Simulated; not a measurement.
`C#[C][SnH2][F]`. The species carries charge 0 and has multiplicity 1. Sn: def2 effective core potential.

```
atom    x (Å)    y (Å)    z (Å)
  C1  -1.8762  -0.3000  -0.9917
  C2  -0.8139  -0.1571  -0.4393
 Sn3   1.0210   0.0373   0.4974
  F4   1.0700   1.8495   1.1295
  H5  -2.8182  -0.4164  -1.4781
  H6   1.1158  -0.9261   1.8896
  H7   2.3015  -0.0872  -0.6073
```

(1) What are the harmonic wavenumbers in cm⁻¹ at PBE0-D4/def2-TZVP (finite differences of forces, unscaled)? (Estimate.)

(2) Is this a minimum?

(3) Give the ideal-gas thermochemistry at 298.15 K and 1 bar (rigid rotor, harmonic oscillator; point group Cs, symmetry number 1).

## Answers

(1) The calculation gave: 108, 184, 260, 463, 464, 526, 613, 656, 689, 724, 738, 1992, 1996, 2151, 3461.

(2) Yes, all 15 modes are real.

(3) Zero-point energy 89.9 kJ/mol; H(298) − E = 107.9 kJ/mol; entropy 328.7 J/(mol·K), of which translation 172.5, rotation 110.1, vibration 46.1; G(298) − E = 9.9 kJ/mol.

Wall-clock times of runs on this molecule (7 atoms): PBE0-D4/def2-TZVP relaxation, 35 s; PBE0-D4/def2-TZVP vibrational analysis, 3.2 min. They ran on 2 threads (processor not recorded). The program was a development build.
